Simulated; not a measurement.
Consider the cleavage of the Si–Ga bond: `[CH3][Ga]([SiH3])[SH]` + `CC[Si]O` → `CC[Si]O[SiH3]` + `[CH3][GaH][SH]`.

Calculated with an electronic-structure code (gas phase, PBE0-D4/def2-TZVP geometries, no zero-point term in ΔE). CCSD(T)/CBS is the MP2 limit (def2-TZVPP, def2-QZVPP) plus CCSD(T) − MP2 in def2-TZVPP, frozen cores. Functionals use def2-TZVPP. B3LYP here is the variant with VWN-RPA as its local correlation; programs differ in this. For Ga outer-core shells are correlated without core-valence functions, which leaves a few kJ/mol of doubt a bond. Scalar relativity is left out up to krypton. Each species was taken in one conformer, which may not be the lowest.

```
             level  ΔE (kJ/mol)  difference from CCSD(T)/CBS
            PBE-D4        -46.7                         24.3
         r2SCAN-D4        -64.5                          6.5
           PBE0-D4        -55.9                         15.1
          B3LYP-D4        -72.7                         -1.7
           ωB97X-V        -72.0                         -1.0
            B2PLYP        -73.2                         -2.2
            r2SCAN        -63.8                          7.2
              PBE0        -53.6                         17.4
             B3LYP        -68.5                          2.5
     HF/def2-TZVPP        -99.6                        -28.6
   CCSD/def2-TZVPP        -74.6                         -3.6
CCSD(T)/def2-TZVPP        -70.6                          0.4
     HF/def2-QZVPP       -102.9                        -31.9
    MP2/def2-QZVPP        -77.1                         -6.1
     MP2/CBS(def2)        -76.2                         -5.2
    CCSD/CBS(def2)        -75.0                         -4.0
       CCSD(T)/CBS        -71.0                            0
```

Largest T1 diagnostic among the species: 0.013.

From PBE to PBE0 (25 % exact exchange), in def2-TZVPP and without D4, ΔE moves by −9.6 kJ/mol. The D4 term adds −4.1 kJ/mol with B3LYP and −2.2 kJ/mol with PBE0; it sums over pairs of atoms, weighted by their polarisabilities, and B3LYP, whose exchange is more repulsive, gets the larger term. In def2-TZVPP, CCSD(T) changes the Hartree–Fock value by +29.0 kJ/mol (the triples alone add +4.0 kJ/mol) and MP2 changes it by +23.9 kJ/mol.

CCSD(T)/CBS has its own doubt, a few kJ/mol and more with outer-core shells, so smaller differences from it don't rank the levels.

Wall times of runs on species here (8 to 13 atoms): PBE-D4/def2-TZVPP single point (4 runs), 1.6 to 3.4 s each; r2SCAN-D4/def2-TZVPP single point (4 runs), 3.2 to 6 s each; B3LYP-D4/def2-TZVPP single point (4 runs), 2.6 to 4.9 s each; MP2/def2-QZVPP single point (4 runs), 14 to 26 s each; PBE0-D4/def2-TZVP relaxation (4 runs), 14 to 46 s each; PBE0-D4/def2-TZVP vibrational analysis (3 runs), 71 s to 2.3 min each. They ran on 2 to 4 threads of Arm Neoverse V2 (where recorded). Some hosts were shared with other jobs. The program was a development build.
